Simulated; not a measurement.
Gas-phase electronic energies from the program, PBE0-D4/def2-TZVP geometries. CCSD(T)/CBS adds triple-zeta CCSD(T) − MP2 to the extrapolated MP2 energy (def2 sets, frozen cores). Functionals use def2-TZVPP. B3LYP here is the variant with VWN-RPA as its local correlation; programs differ in this. One conformer a species, not always the lowest. Close contacts that the SMILES don't draw, and that count in the energies: H···B 1.34 Å in `BB[SiH2]O`.

Reaction (formal exchange of groups at a B–Si bond): `BB[SiH2]O` + `CCC1=NC1` → `BBCC` + `O[SiH2]C1=NC1`

```
             level  ΔE (kJ/mol)  difference from CCSD(T)/CBS
            PBE-D4          9.8                         25.1
         r2SCAN-D4         -5.1                         10.2
           PBE0-D4         -1.3                         14.0
          B3LYP-D4        -32.7                        -17.4
           ωB97X-V        -26.7                        -11.4
           ωB97M-V        -17.2                         -1.9
            B2PLYP        -28.7                        -13.4
               PBE          8.2                         23.5
            r2SCAN         -5.3                         10.0
              PBE0         -2.5                         12.8
             B3LYP        -35.4                        -20.1
     HF/def2-TZVPP        -99.8                        -84.5
    MP2/def2-TZVPP         -8.9                          6.4
SCS-MP2/def2-TZVPP        -28.4                        -13.1
   CCSD/def2-TZVPP        -32.6                        -17.3
CCSD(T)/def2-TZVPP        -19.1                         -3.8
     HF/def2-QZVPP        -99.7                        -84.4
    MP2/def2-QZVPP         -6.7                          8.6
SCS-MP2/def2-QZVPP        -26.8                        -11.5
      HF/CBS(def2)        -99.7                        -84.4
     MP2/CBS(def2)         -5.2                         10.1
    CCSD/CBS(def2)        -28.8                        -13.5
       CCSD(T)/CBS        -15.3                            0
```

Largest T1 diagnostic among the species: 0.012.

In def2-TZVPP, CCSD(T) changes the Hartree–Fock value by +80.7 kJ/mol (the triples alone add +13.5 kJ/mol) and MP2 changes it by +90.9 kJ/mol. From PBE to PBE0 (25 % exact exchange), in def2-TZVPP and without D4, ΔE moves by −10.7 kJ/mol.

CCSD(T)/CBS has its own doubt, a few kJ/mol and more with outer-core shells, so smaller differences from it don't rank the levels.

Wall-clock times of runs on species here (10 to 12 atoms): PBE-D4/def2-TZVPP single point (4 runs), 2.1 to 3 s each; B3LYP-D4/def2-TZVPP single point (4 runs), 3.2 to 4.5 s each; wB97X-V/def2-TZVPP single point (4 runs), 6 to 8.5 s each; wB97M-V/def2-TZVPP single point (4 runs), 7 to 12 s each; PBE0-D4/def2-TZVP relaxation (4 runs), 23 to 52 s each; PBE0-D4/def2-TZVP vibrational analysis (3 runs), 1.9 to 2.3 min each. They ran on 2 to 4 threads of various Arm Neoverse and Intel Xeon processors. The hosts were shared, and the program was a development build.
